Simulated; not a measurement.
Results of a calculation; reference values are marked as such.
Po, configuration [Hg] 6p3 7d1 (not the ground configuration). Level of theory: Dirac Kohn-Sham, PBE, spin-unpolarised, spherical densities, finite nucleus; open shells are shared between the two j in proportion to 2j + 1; Fermi nuclear charge, rms radius 5.5628 fm (a radial shooting solver on a logarithmic mesh with Libxc functionals).

Unscreened Slater integrals over Kohn-Sham orbitals (hartree). Large and small components are both included.

integral,value
"F0(7d5/2,7d5/2)",0.057099
"F2(7d5/2,7d5/2)",0.031386
"F4(7d5/2,7d5/2)",0.021974
"F0(7d5/2,7d3/2)",0.057219
"F2(7d5/2,7d3/2)",0.031703
"G2(7d5/2,7d3/2)",0.031665
"G4(7d5/2,7d3/2)",0.022185
"F0(7d5/2,6p3/2)",0.079193
"F2(7d5/2,6p3/2)",0.012247
"G1(7d5/2,6p3/2)",0.010348
"G3(7d5/2,6p3/2)",0.0065134
"F0(7d5/2,6p1/2)",0.079717
"G3(7d5/2,6p1/2)",0.0051473
"F0(7d3/2,7d3/2)",0.057355
"F2(7d3/2,7d3/2)",0.032062
"F0(7d3/2,6p3/2)",0.078189
"F2(7d3/2,6p3/2)",0.011407
"G1(7d3/2,6p3/2)",0.0096910
"G3(7d3/2,6p3/2)",0.0060915
"F0(7d3/2,6p1/2)",0.078690
"G1(7d3/2,6p1/2)",0.0077822
"F0(6p3/2,6p3/2)",0.33095
"F2(6p3/2,6p3/2)",0.17882
"F0(6p3/2,6p1/2)",0.34988
"G2(6p3/2,6p1/2)",0.18248
"F0(6p1/2,6p1/2)",0.37373

The calculation behind this took 0.29 s of wall time on one thread (processor not recorded).
